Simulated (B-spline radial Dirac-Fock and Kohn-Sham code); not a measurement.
Binding energies of Np⁷³⁺ at several levels of theory

System: neptunium as Np⁷³⁺, [Ar] 3d2.

The density-functional columns are spherical, spin-unpolarised Dirac-Kohn-Sham results without Breit or QED terms: −ε is minus the orbital energy of the initial state and ΔSCF the difference of two total energies. The reference in the last column comes from Dirac-Fock (average of configuration) total-energy differences with a finite nucleus, the Breit interaction including its frequency dependence, and self-energy and vacuum-polarisation corrections. All numbers are from a B-spline atomic structure program, in eV; a selection of levels is shown. For the 1s level of heavy atoms much of the gap between ΔSCF and the reference is the Breit and QED part, -766.5 eV here; for other levels the error of the functional can be larger.

```csv
level,LDA −ε,LDA ΔSCF,Dirac-Fock
1s,124748.9,125593.6,124826.9
2s,28190.9,28395.5,28401.2
2p1/2,27488.4,27743.5,27623.5
2p3/2,23401.0,23608.2,23573.3
3s,10907.0,10991.4,11012.5
3p1/2,10629.7,10720.4,10691.2
3p3/2,9560.1,9640.9,9631.8
3d,9045.9,9138.9,9131.6
```

Values without a named source are computed, but for edge energies of neutral atoms, which are taken from tables.
